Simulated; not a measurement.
SnHMe2(OSiMe3) (C5H16OSiSn) was relaxed with PBE-D4 (def2-SVP) in these states: charge +1 doublet, neutral singlet. The geometries follow in no particular order.

In the def2 sets Sn takes a core potential; there is no spin–orbit coupling.

A:

```tsv
atom	x (Å)	y (Å)	z (Å)
Sn1	-1.3024	-1.6567	-0.0367
H2	-2.0032	-1.3169	1.5026
C3	-2.5197	-1.4435	-1.8144
H4	-3.1520	-0.5424	-1.7072
H5	-3.1497	-2.3489	-1.9042
H6	-1.8421	-1.3531	-2.6834
C7	0.0389	-3.3712	-0.1447
H8	0.6962	-3.3561	0.7440
H9	0.6197	-3.2880	-1.0813
H10	-0.5988	-4.2766	-0.1509
O11	0.0731	-0.1318	-0.3025
Si12	0.7836	1.2014	0.4259
C13	-0.1039	2.6681	-0.5096
C14	2.5994	1.2602	-0.0903
C15	0.4687	1.3214	2.2641
H16	0.4064	3.5718	-0.1164
H17	-1.1748	2.6494	-0.2335
H18	0.0457	2.5532	-1.5983
H19	2.7090	1.1821	-1.1891
H20	3.0387	2.2160	0.2619
H21	3.1278	0.4128	0.3944
H22	-0.6130	1.3122	2.5063
H23	0.9518	0.4753	2.7967
H24	0.9005	2.2612	2.6666
```

B:

```xyz
24

Sn   -0.171    0.253    1.872
H     1.542    0.569    1.954
C    -1.366    1.897    2.609
H    -1.075    2.828    2.086
H    -1.220    2.027    3.699
H    -2.432    1.684    2.403
C    -0.703   -1.665    2.721
H    -0.096   -2.459    2.247
H    -1.775   -1.860    2.524
H    -0.525   -1.671    3.814
O    -0.678    0.123   -0.077
Si    0.284   -0.060   -1.442
C     1.302    1.509   -1.738
C    -0.873   -0.365   -2.900
C     1.462   -1.529   -1.225
H     1.915    1.429   -2.660
H     1.994    1.704   -0.891
H     0.640    2.393   -1.846
H    -1.580    0.481   -3.023
H    -0.309   -0.482   -3.848
H    -1.473   -1.284   -2.740
H     2.153   -1.368   -0.371
H     0.898   -2.466   -1.035
H     2.085   -1.688   -2.130
```

Q: Judge from the bond lengths which geometry belongs to which state (an estimate).

A: A is the charge +1 doublet (Si12–C13 1.953 Å, Sn1–O11 2.071 Å, Si12–C15 1.869 Å); B is the neutral singlet (Si12–C13 1.893 Å, Sn1–O11 2.019 Å, Si12–C15 1.895 Å).

Cost: of two timed runs behind this (PBE-D4/def2-SVP relaxation; inputs of 24 atoms), the shorter needed 12 s of wall time and the longer 2.1 min, on one NVIDIA H100 GPU, with 2 threads of AMD EPYC 7R13. Launch command: `dft run in.yaml --threads 2 --pin off --events-out ev --progress --plain --max-ram 32768MiB --backend cuda --devices 0, --max-vram 18GiB`. The hosts and some GPUs were shared with other jobs. The program was a development build.
